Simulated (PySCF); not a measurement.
## Core levels of `C[B](C)[GeH3]`, C₂H₉BGe

Numbering as in the mapped SMILES `[CH3:1][B:2]([CH3:3])[GeH3:4]`; H(Xn) means a hydrogen on atom n.

Level of theory for the core levels: PBE0/pcJ-1 (dyall-v2z on Ge), gas phase, Gaussian nuclear model, PBE0-D3(BJ)/def2-SVP geometry (PySCF 2.14.0).

Spinor energies are not binding energies: they lack relaxation and carry the functional's self-interaction error, while the splittings of deep shells compare well with spectra.

**Question.** List the spinor energies −ε of Ge4 between 25 eV and 9 keV with their spin–orbit splittings (2c X2C, spin–orbit coupling included (SNSO)).

**Answer.** 
| shell | −ε (eV) | splitting (eV) |
| --- | --- | --- |
| 2s | 1390.2 |  |
| 2p1/2 | 1234.9 | 31.76 |
| 2p3/2 | 1203.1 |  |
| 3s | 175.62 |  |
| 3p1/2 | 124.02 | 4.34 |
| 3p3/2 | 119.67 |  |
| 3d3/2 | 32.23 | 0.59 |
| 3d5/2 | 31.65 |  |

**Question.** What binding energies does ΔSCF with one localised hole give?

**Answer.** 
| atom | line | binding energy (eV) | −ε less binding energy (eV) | partner line (eV) |
| --- | --- | --- | --- | --- |
| Ge4 | 2p3/2 | 1219.93 | -16.81 | 2p1/2 1251.69 |

−ε falls short of the binding energy where the functional's self-interaction lifts the orbital by more than relaxation lowers the ion. The partner line adds the orbital splitting. Absolute values are off by a few eV, shifts between compounds are better.

The PySCF run behind this (13 atoms in its input) took 75 s (wall time) on one thread of Arm Neoverse V1, with a peak memory of 1.3 GiB. The host was shared, so the time is rough.
